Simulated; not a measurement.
All-electron atom: the neptunium ion Np75+ in [Ar].

All-electron calculation, Dirac Kohn-Sham, exchange-only PBE, spin-unpolarised, spherical densities, finite nucleus; Fermi nuclear charge, rms radius 5.7436 fm. Program: a radial shooting solver on a logarithmic mesh with Libxc functionals.

Energy parts (eV):
part                   energy
total              -596771.14
kinetic             770032.59
electron-nucleus  -1415277.58
Hartree              55154.49
exchange             -6680.65

Orbitals (lengths in bohr, moments of r in powers of bohr):
orbital  occ.  eigenvalue (eV)      <r^2>
1s1/2       2        -125323.5  0.0002541
2s1/2       2        -28674.93   0.003675
2p1/2       2        -27974.62   0.002521
2p3/2       4        -23874.13   0.003636
3s1/2       2        -11263.86    0.02153
3p1/2       2        -10996.11    0.01902
3p3/2       4        -9905.403    0.02371

The highest occupied level is 3p3/2 at -9905.4 eV. The electron density at the nucleus is 6.717e+06 e/bohr^3. The density falls to 0.001 e/bohr^3 at r = 0.46 bohr.

Run time: the run behind this took 0.04 s of wall time on one thread (processor not recorded).
